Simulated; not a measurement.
The neon ion Ne7+, configuration [He] 2s1.

Calculated with a radial shooting solver on a logarithmic mesh with Libxc functionals: scalar-relativistic Kohn-Sham, AM05, spin-polarised, spherical densities, point nucleus; open shells are filled with parallel spins first.

Energy parts (eV):
| part | energy |
|---|---|
| total | -2782.845 |
| kinetic | 2785.621 |
| electron-nucleus | -5840.283 |
| Hartree | 444.126 |
| exchange-correlation | -172.309 |

Orbitals (lengths in bohr, moments of r in powers of bohr; <r^-3> diverges for s and p1/2):
1s up: occ. 1; eigenvalue (eV) -1083.533; <r^2> 0.03314; <r^4> 0.002829
1s down: occ. 1; eigenvalue (eV) -1081.589; <r^2> 0.03308; <r^4> 0.002808
2s up: occ. 1; eigenvalue (eV) -225.4197; <r^2> 0.5495; <r^4> 0.5007

The highest occupied level is 2s up at -225.42 eV. The density falls to 0.001 e/bohr^3 at r = 1.58 bohr. For comparison, the ionisation energy in NIST's Atomic Spectra Database is 239.10 eV (semi-empirical). In exact Kohn-Sham theory the highest level is minus the ionisation energy, but local and semilocal functionals leave it too shallow, through self-interaction and a potential that decays too fast; potentials with the right tail come closer. Spin moment in Bohr magnetons: 1. Summed over all electrons, <r^2> = 0.6157 bohr^2, which gives a Langevin (diamagnetic) susceptibility term of -0.488 x 10^-6 cm^3/mol.

Run time: the calculation behind this took 0.09 s of wall time on one thread (processor not recorded).
